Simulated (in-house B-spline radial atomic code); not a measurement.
## HSE06 excitations of the polonium ion Po⁶⁺

Method: HSE06. Computed with an all-electron radial atomic-structure program (B-spline basis): linear response of the closed shell [Xe] 4f14 5d10 with the functional's adiabatic kernel; scalar-relativistic (spin-free one-electron X2C), finite nucleus, no spin-orbit coupling, no double excitations, S, P, D and F terms only; shells from n = 3 respond. Only terms of natural parity with L up to 3 were computed.

Spin-orbit coupling is strong here, so these LS terms don't match observed levels.

Command:
```bash
python run_td.py task.json out
```
Settings (radii: box in bohr, nucleus in fm):
```
Z                        84
electrons                78
configuration            [Xe] 4f14 5d10
hamiltonian              x2c
method                   hse06
box_radius               14.35
rms_radius               5.5628
intervals                69
```

Run time, properties included: 5.9 s on 1 thread of Intel(R) Xeon(R) Platinum 8375C CPU @ 2.90GHz (Ice Lake) (shared host).

The lowest states, in the order of their Tamm-Dancoff energies; the method's threshold (minus the highest occupied level) is 103.33 eV. Labels give the largest channel, * marks a mixed state, and oscillator strengths are full-response dipole values. Semilocal kernels can invert the small singlet-triplet splittings of Rydberg terms. Energies in eV:

| state | full response | Tamm-Dancoff | oscillator strength |
| --- | --- | --- | --- |
| 5d → 6s 3D | 23.785 | 23.813 | - |
| 5d → 6s 1D | 24.944 | 24.974 | - |
| 5d → 6p 3P | 39.92 | 39.96 | - |
| 5d → 6p 3F | 40.29 | 40.31 | - |
| 5d → 6p 1F | 40.84 | 40.85 | - |
| 5d → 6p 1P | ? | ? | ? |
| 5d → 5f 3P | 57.72 | 57.76 | - |
| 5d → 5f 3F | 58.84 | 58.87 | - |
| 5d → 6d 3S | 59.04 | 59.07 | - |
| 5d → 6d 3D | ? | ? | - |

Q: Where does 5d → 6d 3D lie?

A: At 59.98 eV in full response, 59.99 eV in Tamm-Dancoff.

Q: Where does 5d → 6p 1P lie?

A: At 41.89 eV in full response, 41.98 eV in Tamm-Dancoff, oscillator strength 1.17.

Q: How large is the singlet-triplet splitting of 5d → 6s (D terms) in Tamm-Dancoff?

A: 1.16 eV, from the unrounded values.

Q: What polarisabilities and dispersion coefficient does the method give?

A: Dipole 2.261 bohr³, quadrupole 4.562 bohr⁵, C6 10.01 hartree·bohr⁶ for two such species.
